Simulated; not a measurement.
A nudged elastic band was laid between two geometries of CH5FSi2Zn (10 atoms, charge 0, multiplicity 1).

Method: RKS PBE0-D4/def2-SVP.

* movable images: 9
* climbing image: yes
* spring: 5.0 eV/Å²
* optimiser: quadratic models (default)
* start path: through a guess of the saddle point
* force threshold: 0.05 eV/Å
* iteration limit: 45
* end points: relaxed

Initial state:

```xyz
10
Properties=species:S:1:pos:R:3
F -1.988 0.858 0.174
Si -0.350 0.711 0.154
Si 0.081 -1.277 1.362
C 0.257 0.975 -1.670
Zn 0.513 2.704 -0.685
H -0.396 -1.164 2.776
H 1.562 -1.494 1.375
H -0.567 -2.469 0.724
H 1.301 0.594 -1.724
H -0.329 0.510 -2.482
```

Final state:

```xyz
10
Properties=species:S:1:pos:R:3
F -2.041 0.960 -0.124
Si -0.548 0.371 -0.413
Si 0.148 -1.071 1.271
C 0.116 0.408 -1.985
Zn 0.635 2.409 1.313
H -0.320 -0.538 2.586
H 1.642 -1.061 1.236
H -0.353 -2.467 1.087
H 1.101 -0.042 -2.145
H -0.296 0.979 -2.822
```

(1) What changes between the two ends?

(2) What energy profile does the band end with?

(3) What is the geometry of the highest image?

(4) What are the harmonic wavenumbers there?

Answers

(1) Bonds broken: C4–Zn5. CH5FSi2Zn becomes CH5FSi2 + Zn.

(2) The run converged. The highest image is number 2 of 0 to 10, 0.109 eV above the first end and 1.057 eV above the last; the last end lies 0.948 eV below the first. A vibrational analysis at the climbing image gives one clearly imaginary mode, 215i cm⁻¹: a first-order saddle point. The orbitals stay closed-shell, which can raise the energy where a bond breaks towards radicals; this wasn't checked here.

| image | path coordinate (Å) | energy (eV) | C4–Zn5 (Å) |
| --- | --- | --- | --- |
| 0 | 0.00 | 0.000 | 2.01 |
| 1 | 0.49 | 0.020 | 2.03 |
| 2 | 0.98 | 0.109 | 2.25 |
| 3 | 1.31 | -0.117 | 2.61 |
| 4 | 1.63 | -0.503 | 2.97 |
| 5 | 1.96 | -0.690 | 3.25 |
| 6 | 2.29 | -0.792 | 3.44 |
| 7 | 2.62 | -0.861 | 3.57 |
| 8 | 2.94 | -0.911 | 3.69 |
| 9 | 3.27 | -0.941 | 3.80 |
| 10 | 3.60 | -0.948 | 3.89 |

(3) 
```xyz
10
Properties=species:S:1:pos:R:3:forces:R:3
F -1.978 0.687 0.041 0.00 0.00 0.00
Si -0.374 0.440 -0.145 0.00 0.00 0.00
Si 0.077 -1.291 1.403 0.00 0.00 0.00
C 0.196 1.004 -1.761 0.00 0.00 0.00
Zn 0.677 2.574 -0.217 0.00 0.00 0.00
H -0.363 -0.860 2.765 0.00 0.00 0.00
H 1.552 -1.531 1.412 0.00 0.00 0.00
H -0.623 -2.563 1.030 0.00 0.00 0.00
H 1.283 0.820 -1.875 0.00 0.00 0.00
H -0.364 0.671 -2.652 0.00 0.00 0.00
```

(4) 215i, 92, 94, 136, 153, 231, 276, 365, 420, 462, 502, 610, 738, 787, 843, 895, 922, 928, 1321, 2202, 2229, 2237, 3028, 3134 cm⁻¹.

Time of the run: 18 min on 2 threads of Arm Neoverse N1, with other jobs on the host, peak memory 0.37 GiB.
